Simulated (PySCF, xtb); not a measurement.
CCl3, SMILES Cl[C-](Cl)Cl, charge -1.

GFN2-xTB (xtb) at its own geometry gives an orbital gap of 4.89 eV.

The structure is a stationary point at r2SCAN-D4/def2-SVPD.

Question: What does PBE/def2-TZVPD (PySCF) give? (An estimate is asked for; the answer gives what the named calculation found.)

Answer: gap 2.98 eV (levels -0.44 and 2.54 eV).
